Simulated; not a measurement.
Q: Ts, 117 electrons, occupied as [Rn] 5f14 6d10 7s2 7p5 (a chosen configuration; the ground configuration is not known). Calculated with a radial shooting solver on a logarithmic mesh with Libxc functionals: scalar-relativistic Kohn-Sham, RPBE, spin-unpolarised, spherical densities, finite nucleus; Fermi nuclear charge, rms radius 6.13 fm (estimated from 0.836 A^(1/3) + 0.57 fm). Some entries of the table are withheld. Estimate them.

orbital,occ.,eigenvalue (hartree),r(max) (bohr),<r> (bohr)
1s,2,(1),0.004617,0.008966
2s,2,-1663.875,0.03127,0.03774
2p,6,(2),(3),0.03921
3s,2,-451.2297,0.09150,0.09922
3p,6,-329.9153,0.1018,0.1105
3d,10,-263.1930,0.08482,0.1026
4s,2,-132.2467,0.2033,0.2115
4p,6,-93.08399,0.2319,0.2416
4d,10,-67.75672,0.2351,0.2499
4f,14,-45.15180,0.1973,0.2361
5s,2,-36.19769,(4),0.4142
5p,6,-23.01554,0.4684,0.4853
5d,10,(5),0.5136,0.5439
6s,2,-7.57037,0.7831,0.8216
5f,14,-5.15077,0.5553,0.6251
6p,6,-3.78673,(6),1.024
6d,10,-1.14496,1.179,1.349
7s,2,-0.90118,1.673,1.869
7p,5,-0.22413,2.372,2.855

A: 
(1) 1s eigenvalue (hartree): -7984.987
(2) 2p eigenvalue (hartree): -1206.149
(3) 2p r(max) (bohr): 0.02996
(4) 5s r(max) (bohr): 0.4031
(5) 5d eigenvalue (hartree): -13.62215
(6) 6p r(max) (bohr): 0.9540

Time and hardware: the calculation behind this needed 0.2 s of wall time on one thread (processor not recorded).
